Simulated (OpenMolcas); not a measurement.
## V4+ in tetrahedral coordination: ligands and hosts compared

```
Program             : OpenMolcas
Method              : SS-CASPT2, IPEA 0.25 Eh, imaginary shift 0.1 Eh
Active space        : 1 electron in 5 orbitals (3d)
Spin-orbit coupling : RASSI with atomic mean-field integrals over the reference wave functions
```

Distances were set from a Shannon-type radius of the metal (high-spin where two are listed, low-spin for CN, NH3 and NCH) plus a fixed donor radius (OH 1.33, O 1.38, Cl 1.76, F 1.31, CN 1.38 Å). Anionic complexes are neutralised by point charges, and hosts are embedded clusters. Ligand basis ANO-RCC-VDZP. States (labels of the rotation group of each site). Energies in cm-1 above the lowest state or level, χT in cm3 K/mol; 10Dq is the gap between the two states; 10Dq is negative for this site.

```
Ligand or host  R (Å)   Metal basis  Outer charge (e at Å behind ligand)  Ground state  First state of that spin    10Dq  First gap with spin-orbit (degeneracies)  χT at 300 K
            OH   1.78  ANO-RCC-VDZP                                           2S+1 = 2                      7810                                       7810 (2, 2)        0.374
             O   1.83  ANO-RCC-VDZP                             1 at 2.6            2E                  2T2 9040   -9043                               8990 (4, 4)        0.372
            Cl   2.21  ANO-RCC-VTZP                                                 2E                  2T2 9300   -9302                               9280 (4, 4)        0.375
             F   1.76  ANO-RCC-VTZP                                                 2E                 2T2 11430  -11431                              11380 (4, 4)        0.373
            CN   1.83  ANO-RCC-VDZP                                                 2E                 2T2 17120  -17117                              17110 (4, 4)        0.375
```

The rows also differ in their metal basis and outer charges, so part of each step comes from that.

|10Dq| rises in the order O < Cl < F < CN, by a factor of 1.89 from first to last.

The textbook spectrochemical order of these free ligands is Cl < F < CN, and the calculation follows it.

Roots that are degenerate in the reference are averaged as groups; the widest CASPT2 spread within a group is 40 cm-1 (the 3-fold group of multiplicity 2 near 11400 cm-1 above the lowest state of its run, F). Shifts and gaps below about the spread of the groups concerned are not significant. Over all roots computed the reference weight is 0.73 in OH, 0.69 in O, 0.68 to 0.69 in Cl, 0.75 in F, 0.61 in CN; a low but even weight reflects the number of correlated electrons. Ligand-to-metal charge-transfer states are missing. With one d shell and no ligand orbital active, 10Dq can be off by a tenth or more. The least metal-like active orbital is 78 % on the metal (Löwdin) and no ligand orbital is active, so the numbers are rough (holds for OH). An orbital doublet at a regular site is open to a Jahn-Teller distortion, which this geometry leaves out (holds for O; Cl; F; CN). The least metal-like active orbital is 81 % on the metal (Löwdin) and no ligand orbital is active, so the numbers are rough (holds for O). The oxide ions are held by bare point charges, a crude embedding (holds for O). The least metal-like active orbital is 79 % on the metal (Löwdin) and no ligand orbital is active, so the numbers are rough (holds for Cl). The least metal-like active orbital is 82 % on the metal (Löwdin) and no ligand orbital is active, so the numbers are rough (holds for F). The least metal-like active orbital is 66 % on the metal (Löwdin) and no ligand orbital is active, so the numbers are rough (holds for CN). No π* orbital is active, which lowers the field, and the bond length is a model value, so 10Dq can be off either way by tens of per cent, and charge-transfer states below the high d-d states are missing (holds for CN). No measured value stands beside these numbers; the geometry is a model, was not optimised and need not be the one that this ion takes.

A state without a sure symmetry label is named by its multiplicity alone.

Time and hardware: 5 timed runs behind this (inputs of 5 to 9 atoms) took 10 to 39 s of wall time each (median 24 s), on one thread of various Arm Neoverse and Intel Xeon processors. Launch command: `OMP_NUM_THREADS=1 MOLCAS_MEM=2457 MOLCAS_PROJECT=a pymolcas a.inp > a.log`. The machines were shared, so the times are rough.
